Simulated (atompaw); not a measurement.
# Logarithmic derivatives: Th, PAW (atompaw)

```
Element                 : Th (Z = 90)
Generator               : atompaw 4.2.0.5
Type                    : PAW
Functional              : LDA (PW92)
Relativity              : scalar-relativistic
Frozen core             : [Xe] 4f14 5d10
Valence charge          : 12
Reference configuration : 5f0 6s2 6p6 6d2 7s1.75 7p0 (charge +0.25)
Partial waves           : 6s (bound): rc 2.10 bohr; 7s (bound): rc 2.50 bohr; 6p (bound): rc 2.60 bohr; 7p (bound, empty): rc 3.00 bohr; 6d (bound): rc 3.00 bohr; 6d channel at 0.15 Ry: rc 3.00 bohr; 5f (bound, empty): rc 3.00 bohr; 5f channel at 0.55 Ry: rc 1.60 bohr
Local potential         : troulliermartins scheme with l = 4 at 1 Ry, radius 2.80 bohr
Core correction         : smooth core density matched at 2.25 bohr
Augmentation charge     : sinc compensation charge, radius 2.25 bohr; PAW radius 3.00 bohr; waves and projectors: custom rrkj vanderbiltortho
```

The phase is arctan(r·u′/u) with u = r·R(r), unwrapped; energies in Ry, scanned from -5 to 5 Ry. A pole is an energy at which the radial function vanishes at the test radius. The pseudo phase is shifted by a multiple of π to meet the all-electron one at the reference energy, and phase errors are pseudo minus all-electron; the curves can meet again beyond the range given. Levels narrower than the energy grid can be missing from the lists of poles.

Task: For each channel, where are the poles, and over which energies does the pseudopotential scatter like the atom?

Result:

```
channel  radius (bohr)  reference energy (Ry)  poles, all-electron  poles, pseudo  unbroken range about the reference energy with phases within 0.05 rad  phase error 1 Ry above the reference energy (rad)
      s           3.02                  -0.43          -3.42, 2.52    -3.42, 2.57                                                        the whole range                                             +0.002
      p           3.02                  -0.17          -1.55, 4.28    -1.55, 4.68                                                              below 1.1                                             +0.013
      d           3.02                  -0.33                 0.76     0.76, 5.00                                                              below 2.6                                             -0.000
      f           3.02                  -0.40          -0.25, 3.85    -0.25, 4.46                                                              below 1.5                                             +0.000
```

Phases in the s channel:

```csv
E (Ry),all-electron,pseudo
-5.00,1.391,1.391
-4.76,1.382,1.382
-4.52,1.370,1.370
-4.28,1.354,1.354
-4.04,1.327,1.327
-3.80,1.256,1.256
-3.56,-0.437,-0.437
-3.32,-1.657,-1.657
-3.08,-1.726,-1.726
-2.84,-1.757,-1.757
-2.60,-1.781,-1.781
-2.36,-1.804,-1.804
-2.12,-1.827,-1.827
-1.88,-1.855,-1.855
-1.64,-1.888,-1.888
-1.40,-1.931,-1.931
-1.16,-1.989,-1.989
-0.92,-2.073,-2.073
-0.68,-2.205,-2.205
-0.44,-2.435,-2.435
-0.20,-2.857,-2.857
0.04,-3.469,-3.468
0.28,-3.960,-3.958
0.52,-4.234,-4.232
0.76,-4.388,-4.386
1.00,-4.483,-4.481
1.24,-4.548,-4.545
1.48,-4.595,-4.592
1.72,-4.631,-4.628
1.96,-4.660,-4.657
2.20,-4.684,-4.681
2.44,-4.706,-4.702
2.68,-4.725,-4.721
2.92,-4.743,-4.738
3.16,-4.761,-4.755
3.40,-4.778,-4.771
3.64,-4.795,-4.787
3.88,-4.814,-4.804
4.12,-4.835,-4.822
4.36,-4.858,-4.843
4.60,-4.886,-4.868
4.84,-4.920,-4.899
```

Cost: the atompaw run behind this took 14 s of wall time on one thread (processor not recorded).
